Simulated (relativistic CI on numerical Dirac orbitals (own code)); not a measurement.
**What each ingredient does to the levels of Mt LXXII**

Base calculation: Dirac-Coulomb-Breit CI, orbitals from a KLI potential per configuration, model QED, unscaled Slater integrals.

Configurations in the expansion (outside the closed core [Ar] 3d10): 4s2 4p6 4d2, 4s2 4p6 4d 4f, 4s2 4p5 4d3, 4s2 4p5 4d2 4f, 4s 4p6 4d3, 4s 4p6 4d2 4f, 4s2 4p6 4f 5s, 4s2 4p6 4d 5s, 4s2 4p6 4d 5p, 4s2 4p6 4f2, 4s2 4p5 4f3, 4s 4p6 4f3, 4s2 4p6 4f 5p, 4s2 4p5 4f2 5p, 4s 4p6 4f2 5p. Double excitations out of closed p, d and f shells are left out; levels of such configurations are missing from the list, as are those of other unlisted configurations, and high levels can miss mixing partners.

The lowest level and the first level of each name with at least 55 % of one term (blank where a level has no safe partner in the second run):

| Level | Base (eV) | Shift (eV) |
| --- | --- | --- |
| 4s2 4p6 4d2 3F_2 | 0.000 | 0.000 |
| 4s2 4p6 4d2 3P_0 | 16.426 | 0.000 |
| 4s2 4p6 4d2 3F_3 | 138.889 | +0.001 |
| 4s2 4p6 4d2 3P_1 | 148.708 | +0.001 |
| 4s2 4p6 4d2 1G_4 | 148.739 | +0.001 |
| 4s2 4p6 4d2 3F_4 | 283.312 | +0.001 |
| 4s2 4p6 4d2 1S_0 | 305.810 | -0.003 |
| 4s2 4p6 4d 4f 3H°_4 | 483.376 | +2.133 |
| 4s2 4p6 4d 4f 3H°_5 | 541.111 | +2.001 |
| 4s2 4p5 4d3 3I°_7 | 582.369 | +0.230 |

At this charge energies of transitions that change n are usually good to better than 1 %, and those within a shell (Δn = 0) to a few per cent.

(1) One thing was changed in a second run, which moved the levels as shown. Which?
A. configuration mixing switched off
B. P86 correlation estimate
C. QED terms removed
D. non-relativistic limit
E. Breit term removed

Answers

(1) B. P86 correlation estimate. A correlation estimate moves all levels of a configuration together before mixing; mixed levels move by a weighted share.

LS names give the leading component of a level, which can be under half, so a name can repeat, a term be missing and a line seem to break the LS rules.

Timing: of two timed runs behind this, the shorter needed 1.6 s of wall time and the longer 1.7 s, on one thread of Intel Xeon Platinum 8375C (Ice Lake). The hosts were shared, so the times are rough.
